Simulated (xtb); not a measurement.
xtb input (GFN2-xTB):

```bash
xtb mol.xyz --gfn 2 --ohess tight --chrg 0 --uhf 1
```
mol.xyz:
```
13

C     -2.07238583     0.22163105    -0.15667064
C     -0.60250546     0.11401611    -0.06955668
C      0.32549583     1.08350631     0.08847669
C      1.68323571     0.50761029     0.14194768
C      1.55839233    -0.78182142     0.09332528
C      0.08798591    -1.22041264    -0.09253326
H     -2.44157553    -0.18767287    -1.07567271
H     -2.61678690    -0.27732682     0.69665526
H     -2.42173600     1.28296320    -0.08580459
H      0.07474602     2.14903986     0.13589392
H      2.54509054     1.07053309     0.28476655
H     -0.08208092    -1.76415120    -1.03706056
H     -0.19778569    -1.85303849     0.76968768
```

End of the output:

```
           -------------------------------------------------
          | TOTAL ENERGY              -16.270330934727 Eh   |
          | TOTAL ENTHALPY            -16.157935008592 Eh   |
          | TOTAL FREE ENERGY         -16.193997054878 Eh   |
          | GRADIENT NORM               0.000228588516 Eh/α |
          | HOMO-LUMO GAP               2.766527791228 eV   |
           -------------------------------------------------

------------------------------------------------------------------------
Note: The following floating-point exceptions are signalling: IEEE_UNDERFLOW_FLAG IEEE_DENORMAL
normal termination of xtb
------------------------------------------------------------------------
 total:
 SCF:
 ANC optimizer:
 analytical hessian:
```
